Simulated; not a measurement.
Valence configurations of the einsteinium ion Es+ (all share [Rn]). All-electron calculation, Dirac Kohn-Sham, BLYP, spin-unpolarised, spherical densities, finite nucleus; open shells fill j = l - 1/2 first; Fermi nuclear charge, rms radius 5.85 fm (estimated from 0.836 A^(1/3) + 0.57 fm). Program: a radial shooting solver on a logarithmic mesh with Libxc functionals. Order these by energy: 5f10 7s1 7p1; 5f9 6d2 7s1; 5f12; 5f10 7s2; 5f10 6d1 7s1; 5f10 6d1 7p1; 5f11 6d1; 5f10.5 7s1.5; 5f11 7p1; 5f11 7s1.

Answer. From the lowest, in eV above it: 5f11 7s1 0.000; 5f10.5 7s1.5 0.735; 5f12 1.248; 5f10 7s2 2.513; 5f11 6d1 2.888; 5f11 7p1 3.554; 5f10 6d1 7s1 4.647; 5f10 7s1 7p1 6.517; 5f10 6d1 7p1 8.463; 5f9 6d2 7s1 12.180. NIST lists [Rn] 5f11 7s1 as the ground configuration; this level of theory agrees among the configurations tried. The energies are those of spherical spin-averaged densities, not of single terms.

Time and hardware: 10 timed runs behind this took 0.26 to 0.32 s of wall time each (median 0.3 s), on one thread (processor not recorded).
